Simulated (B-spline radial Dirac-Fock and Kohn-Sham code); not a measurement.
## Auger decay of the 4p3/2 hole in Es⁶⁺

System: einsteinium as Es⁶⁺, configuration [Rn] 5f7.

These are calculated numbers from an atomic code on a B-spline grid; the model is a relativistic independent-particle model: LDA orbitals of the hole state, radiative multipoles to third order, Auger rates from the Coulomb interaction with a continuum orbital, Dirac-Fock energies. Kinetic energies are configuration averages from the vacuum level; the two-hole energies are estimated from single-hole states.

```csv
transition,kinetic energy (eV),width (meV),share (%)
N3-N4O4,38.17,214,2.7
N3-N4O5,51.83,313,3.9
N3-N5O4,100.7,1330,16.6
N3-N5O5,115.5,1590,19.9
N3-N5P1,202.8,278,3.5
N3-N6O1,206.3,112,1.4
N3-N7O1,223.2,263,3.3
N3-N5P2,233.2,269,3.4
N3-N5O6,252.1,120,1.5
N3-N5P3,253.6,252,3.1
N3-N5O7,254.4,152,1.9
N3-N7O2,305.8,193,2.4
N3-N6O3,381.6,552,6.9
N3-N7O3,398.6,669,8.4
N3-N7O5,537.9,115,1.4
N3-O3O5,824.1,131,1.6
```

Coster-Kronig rates are the weakest part of this model and often come out 1.5 to 2.5 times too large. The listed channels hold 82 % of the non-radiative rate. Summed by principal shells, of 7.99 eV in all: NNO 74.9 %, NNP 15.3 %, NOO 7.6 %, NOP 1.5 %, NNN 0.8 %.
